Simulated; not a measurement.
Reactions of `C#CC=CC`.

Program: an electronic-structure code. Geometries: PBE0-D4/def2-TZVP. ΔE: electronic, gas phase. CCSD(T)/CBS adds triple-zeta CCSD(T) − MP2 to the extrapolated MP2 energy (def2 sets, frozen cores). This one scheme is used for every species, atoms too. Double bonds are as drawn, so ΔE can hold a change between cis and trans. DFT in def2-TZVPP. B3LYP here is the variant with VWN-RPA as its local correlation; programs differ in this. No spin–orbit coupling; open shells (•) take unrestricted orbitals. Spin–orbit coupling would lower the free atoms: a little for C. def2 core potentials past Kr. Bonds to Sb are less sure, by a few kJ/mol each and by 10 to 20 or more in all where they break to atoms, as the def2 sets lack core-valence functions. One conformer a species, not always the lowest.

```json
{"reaction": "`C#C/C=C/C` + ethanol → `C#COCC` + propene", "CCSD(T)/CBS(def2) (kcal/mol)": "18.8"}
{"reaction": "`C#C/C=C/C` → `C#CC1CC1`", "CCSD(T)/CBS(def2) (kcal/mol)": "9.5"}
{"reaction": "`C#C/C=C/C` → `CC1=CC=C1`", "CCSD(T)/CBS(def2) (kcal/mol)": "?"}
{"reaction": "`C#C/C=C/C` + `[NH2][AlH2]` → `C/C=C\\[NH][AlH2]` + acetylene", "CCSD(T)/CBS(def2) (kcal/mol)": "10.0"}
{"reaction": "`C#C/C=C/C` → 5 C• + 6 H•", "CCSD(T)/CBS(def2) (kcal/mol)": "1147.9"}
{"reaction": "`C#C/C=C/C` + `[OH][SbH2]` → `C#C[O][SbH2]` + propene", "CCSD(T)/CBS(def2) (kcal/mol)": "?"}
{"reaction": "`C#C/C=C/C` + `[AlH3]` → `C/C=[CH]/[AlH2]` + acetylene", "CCSD(T)/CBS(def2) (kcal/mol)": "-4.7"}
{"reaction": "`C#C/C=C/C` → `C#CC=C` + `[CH2]` (triplet)", "CCSD(T)/CBS(def2) (kcal/mol)": "107.1"}
{"reaction": "`C#C/C=C/C` + H–F → `C#C/C=C/F` + CH₄", "CCSD(T)/CBS(def2) (kcal/mol)": "11.3"}
{"reaction": "`C#C/C=C/C` + H₂ → `C#CC=C` + CH₄", "CCSD(T)/CBS(def2) (kcal/mol)": "?"}
```

Question: Fill in the missing values. (An estimate is asked.)

Answer: the program gave: `C#C/C=C/C` → `CC1=CC=C1`: +31.2 kcal/mol; `C#C/C=C/C` + `[OH][SbH2]` → `C#C[O][SbH2]` + propene: +17.5 kcal/mol; `C#C/C=C/C` + H₂ → `C#CC=C` + CH₄: -13.1 kcal/mol.

Largest T1 diagnostic: 0.015, for `C#C[O][SbH2]`.

Wall times of runs on species here (2 to 13 atoms): PBE0-D4/def2-TZVPP single point (19 runs), 0.05 to 4.1 s each; PBE0-D4/def2-TZVP relaxation (19 runs), 0.15 to 32 s each; CCSD(T)/def2-TZVPP single point (19 runs), 0.1 s to 13 min each; PBE0-D4/def2-TZVP vibrational analysis (17 runs), 0.15 s to 3.8 min each. They ran on 2 to 4 threads of various AMD EPYC, Arm Neoverse and Intel Xeon processors (where recorded). Some hosts were shared, so the times are rough. The program was a development build.
